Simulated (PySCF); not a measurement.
## Removing an electron from `COC(=O)C(F)=C(F)F`

C₄H₃F₃O₂.
SMILES with atom numbers: `[CH3:1][O:2][C:3](=[O:4])[C:5]([F:6])=[C:7]([F:8])[F:9]` (hydrogens: H10, H11, H12 on C1)

Cartesian coordinates in Å at the PBE0-D3(BJ)/def2-SVP level; atoms count from 1:
```xyz
12
C4H3F3O2 angstrom
C     -2.2762    0.2389   -0.1866
O     -0.9311    0.1827   -0.6322
C     -0.0235   -0.0372    0.3158
O     -0.2696   -0.1850    1.4850
C      1.3353   -0.0745   -0.2610
F      1.4704    0.0854   -1.5728
C      2.4477   -0.2593    0.4698
F      3.6358   -0.2855   -0.0612
F      2.4802   -0.4272    1.7527
H     -2.4097    1.0443    0.5504
H     -2.8851    0.4313   -1.0770
H     -2.5723   -0.7115    0.2813
```

Level: CAM-B3LYP/def2-SVPD (PySCF). Frontier orbitals with their largest atomic shares (Löwdin; up to four atoms above 4 %):

| orbital | ε (eV) | main atoms |
| --- | --- | --- |
| HOMO−3 | -12.24 | O2 36 %, C1 25 %, H11 10 %, O4 10 % |
| HOMO−2 | -10.79 | O2 45 %, O4 24 %, C1 12 %, C3 7 % |
| HOMO−1 | -10.27 | O4 67 %, O2 11 %, C3 9 %, C5 5 % |
| HOMO | -9.38 | ? |
| LUMO | -0.43 | C7 23 %, C3 20 %, O4 17 %, C5 14 % |
| LUMO+1 | 0.98 | C7 25 %, C5 16 %, C3 14 %, C1 11 % |
| LUMO+2 | 1.40 | C1 24 %, H11 11 %, C7 11 %, H12 9 % |

Task: What vertical ionisation energy does ΔSCF give, and how far is −ε(HOMO) from it?

Result: ΔSCF: 10.40 eV (1003 kJ/mol; threshold wavelength 119 nm); ⟨S²⟩ of the doublet left behind is 0.757, against 0.75 for a pure doublet. −ε(HOMO) is 9.38 eV, 1.02 eV below it. For the exact functional −ε(HOMO) would equal the first vertical ionisation energy; CAM-B3LYP (range-separated hybrid) falls short of its own ΔSCF value by 10 %. Holes in the HOMO−1 and HOMO−2 were tried too where these lie within 1.2 eV of the HOMO; the lowest converged state counts.

Task: On which atoms does the HOMO lie?

Result: C5 (vinylic C–F carbon) 30 %, C7 (=CF2 carbon) 24 %, F6 (vinyl fluorine) 15 %, F9 (vinyl fluorine) 9 %, so no atom holds as much as 40 %. The HOMO−1 lies 0.89 eV lower.

Task: And the vertical electron affinity, the fundamental gap, Mulliken's electronegativity and the hardness (with the factor ½)?

Result: EA = -0.39 eV by ΔSCF (−ε(LUMO) = 0.43 eV); a negative value means that the added electron isn't bound at this geometry and level, and the number then depends on the basis. IE − EA = 10.79 eV against an orbital gap of 8.95 eV; (IE + EA)/2 = 5.00 eV; (IE − EA)/2 = 5.40 eV.

Task: What total energies stand behind the ΔSCF value?

Result: E(N) = -603.55786 Eh and E(N − 1) = -603.17576 Eh at the same geometry, 0.38210 Eh apart. With one more electron, E(N + 1) = -603.54341 Eh.

Task: With α = 60.1 au, estimate the like-pair dispersion coefficient by London's formula C6 = (3/4)α²I.

Result: I = 0.3821 Eh, so C6 ≈ 1030 au, a rough estimate.

Task: What kinetic energy would electrons from this vertical process carry with He II light (40.814 eV)?

Result: 40.81 − 10.40 = 30.41 eV.

The structure is a single PBE0-D3(BJ)/def2-SVP conformer in the gas phase; no vibrational or solvent corrections.

Timing: the TDDFT CAM-B3LYP/def2-SVPD run behind this (12 atoms in its input) took 2.9 min of wall time on one thread (processor not recorded).
